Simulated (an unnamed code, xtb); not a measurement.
GFN2-xTB against B3LYP (VWN5)-D3(BJ) for Sb2Cl4, multiplicity 1. Each level is taken at its own relaxed geometries (xtb for GFN2-xTB; the unnamed code for the rest; where no basis is named, def2-TZVP with def2 ECPs; DFT functionals carry a dispersion term only where D3 is named).

The structure compared is the lowest at B3LYP (VWN5)-D3(BJ) among those that both levels reach and that pass the checks made (modes over 15 cm⁻¹, clear bonding, no singlet with degenerate open orbitals and, where defined, T1 under 0.022 for singlets or 0.03 for open shells and <S²> within 0.1 of the pure value). Its geometry at B3LYP (VWN5)-D3(BJ):

```xyz
6

Sb    -0.5443    -0.4917    -1.2413
Sb     0.5442     0.4917     1.2413
Cl     2.7649     0.0962     0.4776
Cl    -2.7647    -0.0962    -0.4771
Cl     0.3215     2.7437     0.4997
Cl    -0.3215    -2.7437    -0.5002
```
Charge 0, spin multiplicity 1.

```tsv
quantity	GFN2-xTB	B3LYP (VWN5)-D3(BJ)	GFN2-xTB − B3LYP (VWN5)-D3(BJ)
mean Cl–Sb bond (Å)	2.354	2.381	-0.027
mean Sb–Sb bond (Å)	2.859	2.884	-0.024
highest mode (cm⁻¹)	326	350	-24
harmonic zero-point energy (kcal/mol)	2.77	3.00	-0.23
```

The ab initio and DFT runs are restricted. Only some starts were tried; other isomers or loose complexes may lie lower. Modes are matched by rank, not by symmetry. 

B3LYP (VWN5)-D3(BJ) is itself an approximate functional, so these are differences between two approximations. Differences are taken before rounding.
Spin–orbit coupling is left out, which matters for heavy atoms.
Bonds are judged by distance (1.2 times the sum of covalent radii, 1.32 for bridging hydrogen, 1.5 where pieces are held stiffly; atoms across a flat four-ring of two O, N, S or halogen bridges, and doubly bridged s-block atoms, are not joined).
